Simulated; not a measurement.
Forces on Er(CH2SiH3)3 (C₃H₁₅ErSi₃) at its PBE-D4/def2-SVP geometry. The state is a quartet with charge 0.

In the def2 sets Er takes a core potential; there is no spin–orbit coupling. With an open 4f shell the SCF may have ended on a state above the lowest.

HF/def2-TZVP, largest force 0.94 eV/Å:

```xyz
22
positions Å, forces eV/Å
Er   -0.202   -0.013   -0.043   -0.095   -0.002   -0.041
C    -0.412   -1.633    1.696    0.118   -0.484    0.766
Si   -1.780   -2.475    0.791   -0.255   -0.332    0.016
H     0.491   -2.265    1.830   -0.750    0.431   -0.047
H    -0.720   -1.207    2.675    0.219   -0.407   -0.713
H    -1.958   -1.577   -0.491    0.056   -0.267    0.302
H    -1.497   -3.826    0.191   -0.118    0.500    0.246
H    -3.165   -2.437    1.380    0.529   -0.033   -0.201
C     1.658   -0.321   -1.441    0.554   -0.168   -0.740
Si    3.308   -0.079   -0.594    0.298   -0.007   -0.070
H     1.603   -1.352   -1.867    0.116    0.706    0.212
H     1.567    0.398   -2.291    0.137   -0.534    0.517
H     3.395    1.317   -0.016   -0.040   -0.460   -0.190
H     3.446   -1.036    0.570   -0.058    0.312   -0.386
H     4.540   -0.267   -1.454   -0.459    0.069    0.313
C    -0.556    2.256    0.602    0.056    0.809    0.395
Si   -1.971    2.403   -0.571   -0.261    0.290   -0.145
H    -0.843    2.387    1.667    0.201   -0.010   -0.829
H     0.298    2.924    0.358   -0.715   -0.442    0.209
H    -1.788    3.264   -1.792   -0.081   -0.308    0.471
H    -2.060    0.961   -1.197    0.025    0.386    0.122
H    -3.355    2.577   -0.004    0.520   -0.048   -0.208
```

PBE-D4/def2-TZVP, largest force 0.35 eV/Å:

```
Er -0.052 0.000 -0.029
C 0.014 -0.213 0.267
Si 0.044 0.053 0.006
H -0.278 0.188 -0.035
H 0.096 -0.132 -0.292
H 0.014 -0.071 0.095
H -0.030 0.147 0.063
H 0.151 -0.005 -0.061
C 0.242 -0.051 -0.250
Si -0.052 -0.004 -0.022
H 0.009 0.268 0.105
H 0.016 -0.197 0.222
H -0.017 -0.149 -0.061
H -0.024 0.099 -0.124
H -0.133 0.021 0.096
C -0.019 0.313 0.113
Si 0.062 -0.026 0.038
H 0.092 -0.032 -0.323
H -0.263 -0.197 0.079
H -0.019 -0.096 0.130
H 0.002 0.108 0.046
H 0.146 -0.024 -0.062
```

Time and hardware: of two timed runs behind this (inputs of 22 atoms), the shorter needed 4.2 min of wall time and the longer 9.2 min, on 4 threads of Intel Xeon at 2.5 GHz. For example: PBE-D4/def2-TZVP single point, 4.2 min. Launch command: `dft run in.yaml --threads 4 --pin off --events-out ev --progress --plain --max-ram 6963MiB`. The hosts were shared, and the program was a development build.
